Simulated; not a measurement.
Reactions of C$_{2}$H$_{5}$NS (`CC(=N)S`).

Gas-phase electronic energies from the program, PBE0-D4/def2-TZVP geometries. CBS: MP2 limit from def2 TZ/QZ plus the TZ coupled-cluster correction, frozen cores. This one scheme is used for every species. DFT in def2-TZVPP. def2 core potentials past Kr. For Ge, I, Se outer-core shells are correlated without core-valence functions, which leaves a few kJ/mol of doubt a bond. Scalar relativity is left out up to krypton. Each species was taken in one conformer, which may not be the lowest.

```
                                           reaction  ωB97M-V (kcal/mol)  CCSD(T)/CBS(def2) (kcal/mol)
              `CC(=N)S` + CH₃NH₂ → `CNC(C)=N` + H₂S                -9.6                          -8.3
          `CC(=N)S` + `C1CSC1` → `CC1CCS1` + `N=CS`                 2.2                           2.3
`CC(=N)S` + `C[BH][GeH3]` → `CC[BH][GeH3]` + `N=CS`                 7.2                           7.4
             `CC(=N)S` + H₂Se → `CC(=N)[SeH]` + H₂S                 0.7                           0.0
    `CC(=N)S` + `N[SiH2]F` → `N=C(S)N[SiH2]F` + CH₄                -3.3                          -2.3
                   `CC(=N)S` + HI → `N=C(S)I` + CH₄                 5.7                           4.3
```

Largest T1 diagnostic: 0.014, for `N=CS`.

Wall times of runs on species here (2 to 13 atoms): PBE0-D4/def2-TZVPP single point (16 runs), 0.25 to 5.5 s each; PBE0-D4/def2-TZVP vibrational analysis (11 runs), 1.7 s to 2.3 min each. They ran on 2 to 4 threads of various AMD EPYC and Arm Neoverse processors (where recorded). Some hosts were shared, so the times are rough. The program was a development build.
